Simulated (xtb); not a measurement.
xtb input (GFN2-xTB):

```bash
xtb mol.xyz --gfn 2 --ohess tight --chrg 0 --uhf 1
```
mol.xyz:
```
8

F      2.25001453    -0.38232124    -0.58803824
C      1.76060894     0.52716665     0.23313876
C      0.55596644     0.79137714     0.57304353
C     -0.68338481     0.03026893     0.06602800
F     -1.36124720    -0.52023750     1.16252812
F     -0.40520376    -0.99578446    -0.71573633
F     -1.56538135     0.89833189    -0.52188001
H      0.31136901     1.55733732     1.27466495
```

Output:

```
           -------------------------------------------------
          |                Calculation Setup                |
           -------------------------------------------------

           -------------------------------------------------
          |                 G F N 2 - x T B                 |
           -------------------------------------------------

        Reference                      10.1021/acs.jctc.8b01176
      * Hamiltonian:
        H0-scaling (s, p, d)           1.850000    2.230000    2.230000
        zeta-weighting                 0.500000
      * Dispersion:
        s8                             2.700000
        a1                             0.520000
        a2                             5.000000
        s9                             5.000000
      * Repulsion:
        kExp                           1.500000    1.000000
        rExp                           1.000000
      * Coulomb:
        alpha                          2.000000
        third order                    shell-resolved
        anisotropic                    true
        a3                             3.000000
        a5                             4.000000
        cn-shift                       1.200000
        cn-exp                         4.000000
        max-rad                        5.000000

          ...................................................
          :                      SETUP                      :
          :.................................................:
          :  # basis functions                  29          :
          :  # atomic orbitals                  29          :
          :  # shells                           15          :
          :  # electrons                        41          :
          :  max. iterations                   250          :
          :  Hamiltonian                  GFN2-xTB          :
          :  restarted?                      false          :
          :  GBSA solvation                  false          :
          :  PC potential                    false          :
          :  electronic temp.          300.0000000     K    :
          :  accuracy                    1.0000000          :
          :  -> integral cutoff          0.2500000E+02      :
          :  -> integral neglect         0.1000000E-07      :
          :  -> SCF convergence          0.1000000E-05 Eh   :
          :  -> wf. convergence          0.1000000E-03 e    :
          :  Broyden damping             0.4000000          :
          :  net charge                          0          :
          :  unpaired electrons                  1          :
          ...................................................

 iter      E             dE          RMSdq      gap      omega  full diag
   1    -25.8102864 -0.258103E+02  0.531E+00    3.47       0.0  T
   2    -25.8640870 -0.538006E-01  0.309E+00    3.90       1.0  T
   3    -25.8676250 -0.353805E-02  0.176E+00    3.60       1.0  T
   4    -25.8688436 -0.121854E-02  0.733E-01    3.80       1.0  T
   5    -25.8729224 -0.407879E-02  0.901E-02    3.71       1.0  T
   6    -25.8729291 -0.669564E-05  0.404E-02    3.71       1.0  T
[...]
rotational constants/cm⁻¹ :        0.1674732E+00   0.5983002E-01   0.5721448E-01

 * 5 selected distances

     #   Z          #   Z                                           value/Å
     2   6 C        3   6 C                                       1.2984989
     4   6 C        5   9 F                                       1.3399388
     4   6 C        6   9 F                                       1.3310271
     4   6 C        7   9 F                                       1.3399668 (max)
     3   6 C        8   1 H                                       1.0781628 (min)

 * 3 distinct bonds (by element types)

   Z      Z             #   av. dist./Å        max./Å        min./Å
   1 H    6 C           1     1.0781628     1.0781628     1.0781628
   6 C    6 C           1     1.2984989     1.2984989     1.2984989
Molecule has the following symmetry elements: (sigma)
It seems to be the Cs point group
   6 C    9 F           3     1.3369776     1.3399668     1.3310271

           -------------------------------------------------
          |               Frequency Printout                |
           -------------------------------------------------
 projected vibrational frequencies (cm⁻¹)
eigval :       -0.00    -0.00    -0.00    -0.00     0.00     0.00
eigval :       18.50   127.73   258.24   286.36   415.28   459.89
eigval :      501.58   513.66   665.15   775.48   791.58  1032.59
eigval :     1049.95  1072.81  1155.61  1235.73  1790.01  3099.14
 reduced masses (amu)
   1: 16.36   2: 17.27   3: 17.98   4: 17.26   5: 17.28   6: 15.79   7: 16.87   8: 18.30
   9: 15.09  10: 17.83  11: 15.46  12: 17.42  13: 15.20  14: 14.90  15: 14.79  16:  4.51
  17: 15.15  18:  9.82  19: 13.75  20: 13.91  21: 11.97  22:  8.25  23: 12.12  24:  1.83
 IR intensities (km·mol⁻¹)
   1:  0.10   2:  0.66   3:  0.57   4:  0.09   5:  0.13   6:  1.37   7:  2.07   8:  1.00
   9:  0.74  10:  0.92  11:  1.76  12: 11.61  13: 35.59  14:  8.46  15: 10.83  16: 10.83
  17:  3.39  18: 39.43  19:368.15  20:430.94  21:229.69  22: 11.29  23:242.17  24:  9.01
 Raman intensities (Ä⁴*amu⁻¹)
   1:  0.00   2:  0.00   3:  0.00   4:  0.00   5:  0.00   6:  0.00   7:  0.00   8:  0.00
   9:  0.00  10:  0.00  11:  0.00  12:  0.00  13:  0.00  14:  0.00  15:  0.00  16:  0.00
  17:  0.00  18:  0.00  19:  0.00  20:  0.00  21:  0.00  22:  0.00  23:  0.00  24:  0.00
 output can be read by thermo (or use thermo option).
 writing <g98.out> molden fake output.
 recommended (thermochemical) frequency scaling factor: 1.0
           -------------------------------------------------
          |             Thermodynamic Functions             |
           -------------------------------------------------

cs  symmetry found (for desy threshold:  0.10E+00) used in thermo

          ...................................................
          :                      SETUP                      :
          :.................................................:
          :  # frequencies                          18      :
          :  # imaginary freq.                       0      :
          :  linear?                             false      :
          :  only rotor calc.                    false      :
          :  symmetry                               cs      :
          :  rotational number                       1      :
          :  scaling factor                  1.0000000      :
          :  rotor cutoff                   50.0000000 cm⁻¹ :
          :  imag. cutoff                  -20.0000000 cm⁻¹ :
          :.................................................:

    mode    ω/cm⁻¹     T·S(HO)/kcal·mol⁻¹    T·S(FR)/kcal·mol⁻¹   T·S(vib)
   ------------------------------------------------------------------------
       1     18.50    -2.02415 (  1.84%)    -1.34990 ( 98.16%)    -1.36230
       2    127.73    -0.88848 ( 97.71%)    -0.77854 (  2.29%)    -0.88596
       3    258.24    -0.49900 ( 99.86%)    -0.57008 (  0.14%)    -0.49910
       4    286.36    -0.44584 ( 99.91%)    -0.53946 (  0.09%)    -0.44593
   ------------------------------------------------------------------------

   temp. (K)  partition function   enthalpy   heat capacity  entropy
                                   cal/mol     cal/K/mol   cal/K/mol   J/K/mol
 298.15  VIB   82.9                 2451.222     15.276     14.774
         ROT  0.221E+06              888.752      2.981     27.434
         INT  0.183E+08             3339.974     18.257     42.209
         TR   0.116E+28             1481.254      4.968     40.065
         TOT                        4821.2280    23.2252    82.2736   344.2326

       T/K    H(0)-H(T)+PV         H(T)/Eh          T*S/Eh         G(T)/Eh
   ------------------------------------------------------------------------
    298.15    0.768312E-02    0.424236E-01    0.390908E-01    0.333273E-02
   ------------------------------------------------------------------------

         :::::::::::::::::::::::::::::::::::::::::::::::::::::
         ::                  THERMODYNAMIC                  ::
Note: The following floating-point exceptions are signalling: IEEE_DENORMAL
normal termination of xtb
         :::::::::::::::::::::::::::::::::::::::::::::::::::::
         :: total free energy         -25.734064019193 Eh   ::
         ::.................................................::
         :: total energy              -25.737396745374 Eh   ::
         :: zero point energy           0.034740436462 Eh   ::
         :: G(RRHO) w/o ZPVE           -0.031407710281 Eh   ::
         :: G(RRHO) contrib.            0.003332726181 Eh   ::
         :::::::::::::::::::::::::::::::::::::::::::::::::::::

optimized geometry written to: xtbopt.xyz

           -------------------------------------------------
          | TOTAL ENERGY              -25.737396745374 Eh   |
          | TOTAL ENTHALPY            -25.694973193057 Eh   |
          | TOTAL FREE ENERGY         -25.734064019193 Eh   |
          | GRADIENT NORM               0.000057194178 Eh/α |
          | HOMO-LUMO GAP               3.502152953092 eV   |
           -------------------------------------------------

------------------------------------------------------------------------
------------------------------------------------------------------------
 total:
 SCF:
 ANC optimizer:
 analytical hessian:
```
